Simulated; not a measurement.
`O=[CH][SnH2][OH]` + `B[SeH]` → `B[Se]C=O` + `[OH][SnH3]`  (substitution at a C–Sn bond)

Program: an electronic-structure code. Geometries: PBE0-D4/def2-TZVP. ΔE: electronic, gas phase. CBS: MP2 limit from def2 TZ/QZ plus the TZ coupled-cluster correction, frozen cores. Functionals use def2-TZVPP. HSE06 is defined as in plane-wave codes. Elements past krypton have def2 core potentials. For Se, Sn outer-core shells are correlated without core-valence functions, which leaves a few kJ/mol of doubt a bond. Scalar relativity is left out up to krypton. One conformer a species, not always the lowest.

| level | ΔE (kcal/mol) | difference from CCSD(T)/CBS |
| --- | --- | --- |
| revPBE-D4 | -7.6 | -2.9 |
| BLYP-D4 | -6.6 | -1.9 |
| r2SCAN0-D4 | -6.9 | -2.2 |
| HSE06-D4 | -6.7 | -2.0 |
| PBE-QIDH | -6.6 | -1.9 |
| PBE0 | -6.7 | -2.0 |
| RPA@PBE/def2-TZVPP | -4.8 | -0.1 |
| HF/def2-SVP | -3.4 | 1.3 |
| CCSD/def2-SVP | -3.6 | 1.1 |
| SCS-MP2/def2-QZVPP | -5.6 | -0.9 |
| CCSD(T)/CBS | -4.7 | 0 |

(1) What do rigid-rotor, harmonic-oscillator terms from PBE0-D4/def2-TZVP frequencies (298.15 K, 1 bar) make of the CCSD(T)/CBS value? (Estimate.)

Largest T1 diagnostic among the species: 0.016.

## Answers

(1) Computed: ΔZPE = 0.0 kcal/mol, ΔH = -4.9 kcal/mol, ΔS = -2 J/(mol·K), ΔG = -4.7 kcal/mol.

Leaving LDA and LC-ωPBE aside and taking each functional with its dispersion term where it has one, the values, not all of them listed here, spread over 2.9 kcal/mol, from B97M-V to ωB97M-V. LDA lies −1.1 kcal/mol from PBE without D4. In def2-TZVPP, CCSD(T) changes the Hartree–Fock value by −0.9 kcal/mol (the triples alone add −0.6 kcal/mol) and MP2 changes it by −2.2 kcal/mol. From BLYP to BHLYP (50 % exact exchange), in def2-TZVPP and without D4, ΔE moves by +0.9 kcal/mol.

CCSD(T)/CBS has its own doubt, a few kJ/mol and more with outer-core shells, so smaller differences from it don't rank the levels.

Wall times of runs on species here (5 to 8 atoms): HSE06-D4/def2-TZVPP single point, 1.5 s on 2 threads; PBE-D4/def2-TZVPP single point (4 runs), 0.8 to 3.5 s each on 2 to 4 threads; CCSD(T)/def2-SVP single point (4 runs), 0.7 to 6.5 s each on 2 to 4 threads; B97M-V/def2-TZVPP single point (4 runs), 2.5 to 15 s each on 2 to 4 threads; MP2/def2-QZVPP single point (2 runs), 21 to 27 s each on 2 threads; CCSD(T)/def2-QZVPP single point (2 runs), 1.9 to 3.2 min each on 2 to 4 threads. They ran on Arm Neoverse V1 or Arm Neoverse V2 (where recorded). Some hosts were shared, so the times are rough. The program was a development build.
